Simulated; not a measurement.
A set of 12 reactions (ligand exchange), with CCSD(T)/CBS values in kJ/mol:

| reaction | ΔE |
| --- | --- |
| `F[SiH](F)S[SiH2]Cl` + HCl → `Cl[SiH2]Cl` + `F[SiH](F)S` | -31.0 |
| `C[SiH]([AlH2])Cl` + `N=C=CO` → `N=C=C[O][AlH2]` + `C[SiH2]Cl` | -151.3 |
| `[SiH3][Te]CCl` + `[SiH3]C[SeH]` → `[SiH3]C[Se][SiH3]` + `ClC[TeH]` | 0.6 |
| `[SiH3]CC=S` + `C#CN` → `C#CN[SiH3]` + `CC=S` | -49.6 |
| `[OH][AlH][NH][SiH3]` + HCl → `[SiH3][NH][AlH][Cl]` + H₂O | -33.2 |
| `CO[SiH2]S` + `O[SiH2]O` → `O[SiH2]O[SiH2]S` + CH₃OH | -23.8 |
| `F[CH2][AlH][F]` + CH₃SH → `C[S][AlH][CH2]F` + H–F | 69.1 |
| `F[Si](F)(F)F` + `N[SiH](O)O` → `O[SiH](O)N[Si](F)(F)F` + H–F | 57.5 |
| `O=CO[SiH2]F` + `BC(=C)O` → `BC(=C)O[SiH2]F` + `O=CO` | -4.4 |
| `N=COBN` + CH₃NH₂ → `CNBN` + `N=CO` | 8.0 |
| `[OH][AlH][NH][SiH3]` + `OCF` → `[OH][AlH][O]CF` + `N[SiH3]` | -38.8 |
| `BB(O)S` + H₂S → `OB(S)S` + BH₃ | -78.2 |

Computed with an electronic-structure code on PBE0-D4/def2-TZVP structures; ΔE is electronic, products minus reactants. CCSD(T)/CBS adds triple-zeta CCSD(T) − MP2 to the extrapolated MP2 energy (def2 sets, frozen cores). This one scheme is used for every species. DFT in def2-TZVPP. def2 core potentials past Kr. For Se, Te outer-core shells are correlated without core-valence functions, which leaves a few kJ/mol of doubt a bond. Scalar relativity is left out up to krypton. One conformer a species, not always the lowest.

Task: Give the mean, mean absolute and largest difference (level minus CCSD(T)/CBS, kJ/mol) for: PBE-D4, PBE0-D4, ωB97M-V, B2PLYP, r2SCAN, MP2/def2-TZVPP, SCS-MP2/def2-TZVPP, CCSD(T)/def2-TZVPP, HF/def2-QZVPP, MP2/def2-QZVPP, SCS-MP2/def2-QZVPP, HF/CBS(def2), MP2/CBS(def2), CCSD/CBS(def2). (An estimate is asked.)

Result: the program gave:
```json
{"level": "PBE-D4", "mean": "2.5", "mean absolute": "6.1", "largest": "21.1"}
{"level": "PBE0-D4", "mean": "0.8", "mean absolute": "4.9", "largest": "16.8"}
{"level": "ωB97M-V", "mean": "-0.5", "mean absolute": "2.3", "largest": "5.4"}
{"level": "B2PLYP", "mean": "0.5", "mean absolute": "4.4", "largest": "10.8"}
{"level": "r2SCAN", "mean": "1.1", "mean absolute": "2.8", "largest": "5.6"}
{"level": "MP2/def2-TZVPP", "mean": "-1.4", "mean absolute": "2.6", "largest": "-10.8"}
{"level": "SCS-MP2/def2-TZVPP", "mean": "-0.7", "mean absolute": "4.1", "largest": "-11.5"}
{"level": "CCSD(T)/def2-TZVPP", "mean": "0.6", "mean absolute": "1.1", "largest": "5.0"}
{"level": "HF/def2-QZVPP", "mean": "-1.0", "mean absolute": "9.1", "largest": "24.8"}
{"level": "MP2/def2-QZVPP", "mean": "-1.6", "mean absolute": "2.5", "largest": "-11.0"}
{"level": "SCS-MP2/def2-QZVPP", "mean": "-0.9", "mean absolute": "3.9", "largest": "-11.6"}
{"level": "HF/CBS(def2)", "mean": "-1.0", "mean absolute": "9.2", "largest": "25.3"}
{"level": "MP2/CBS(def2)", "mean": "-2.0", "mean absolute": "2.7", "largest": "-10.0"}
{"level": "CCSD/CBS(def2)", "mean": "0.0", "mean absolute": "1.5", "largest": "4.6"}
```

The largest T1 diagnostic in the set is 0.016, for `O=CO` (customary mark 0.02).

CCSD(T)/CBS is a level of theory with its own doubt, and the functionals carry their triple-zeta basis error, so these figures describe this set and don't rank the functionals.

Wall-clock times of runs on species here (2 to 12 atoms): PBE-D4/def2-TZVPP single point (45 runs), 0.2 to 13 s each on 2 to 4 threads, plus one NVIDIA H100 GPU for one of the runs; B97M-V/def2-TZVPP single point (41 runs), 0.45 to 30 s each on 2 to 4 threads, plus one NVIDIA H100 GPU for one of the runs; wB97M-V/def2-TZVPP single point (45 runs), 0.55 to 36 s each on 2 to 4 threads, plus one NVIDIA H100 GPU for one of the runs; MP2/def2-QZVPP single point (31 runs), 4.3 to 74 s each on 2 to 4 threads, plus one NVIDIA H100 GPU for one of the runs; PBE0-D4/def2-TZVP relaxation (45 runs), 0.6 s to 2.3 min each on 2 to 4 threads, plus one NVIDIA H100 GPU for 2 of the runs; PBE0-D4/def2-TZVP vibrational analysis (41 runs), 0.8 s to 6.5 min each on 2 to 4 threads, plus one NVIDIA H100 GPU for 2 of the runs. They ran on various AMD EPYC, Arm Neoverse and Intel Xeon processors (where recorded). Some hosts and some GPUs were shared, and the program was a development build.
